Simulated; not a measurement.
Problem. Species: Og. Configuration: [Rn] 5f14 6d10 7s2 7p6 (a chosen configuration; the ground configuration is not known). Calculated with a radial shooting solver on a logarithmic mesh with Libxc functionals: Dirac Kohn-Sham, PBE, spin-unpolarised, spherical densities, point nucleus. Some entries of the table are withheld. Estimate them.

orbital  occ.  eigenvalue (eV)  <1/r> (bohr^-1)  <r^2> (bohr^2)
1s1/2       2        -224864.3            229.7       0.0001120
2s1/2       2        -47047.27            62.84        0.001580
2p1/2       2        -45554.23            62.09       0.0009979
2p3/2       4        -30593.27            30.62        0.002156
3s1/2       2        -12756.88            21.23         0.01069
3p1/2       2        -12118.40            20.94             (1)
3p3/2       4        -8459.321            12.57             (2)
3d3/2       4        -7627.125            12.47         0.01117
3d5/2       6        -7058.229            11.44         0.01266
4s1/2       2        -3754.488            8.821         0.04823
4p1/2       2        -3455.805            8.632         0.04677
4p3/2       4        -2394.119            5.819         0.07071
4d3/2       4        -1984.112            5.651         0.06645
4d5/2       6        -1826.528            5.279         0.07294
4f5/2       6              (3)            5.074         0.06129
4f7/2       8              (4)            4.936         0.06409
5s1/2       2        -1038.608            4.040          0.1833
5p1/2       2        -905.3658            3.896          0.1896
5p3/2       4        -589.4248            2.816          0.2807
5d3/2       4        -411.7957            2.621          0.3090
5d5/2       6        -369.7637            2.467          0.3386
6s1/2       2              (5)            1.838          0.7105
6p1/2       2        -171.8039            1.714          0.7937
5f5/2       6        -156.5572            2.137          0.4242
5f7/2       8        -146.7896            2.081          0.4441
6p3/2       4         -96.2691            1.261           1.246
6d3/2       4         -38.9549            1.036           1.807
6d5/2       6         -32.0337           0.9657           2.052
7s1/2       2         -27.7862              (6)           3.574
7p1/2       2         -14.7337           0.6298           4.912
7p3/2       4          -5.4638           0.4234           10.21

Solution. 
(1) 3p1/2 <r^2> (bohr^2): 0.009312
(2) 3p3/2 <r^2> (bohr^2): 0.01537
(3) 4f5/2 eigenvalue (eV): -1290.963
(4) 4f7/2 eigenvalue (eV): -1243.810
(5) 6s1/2 eigenvalue (eV): -222.6657
(6) 7s1/2 <1/r> (bohr^-1): 0.7447

The run behind this took 0.51 s on one thread of Intel Xeon Platinum 8259CL. The host was shared with other jobs.
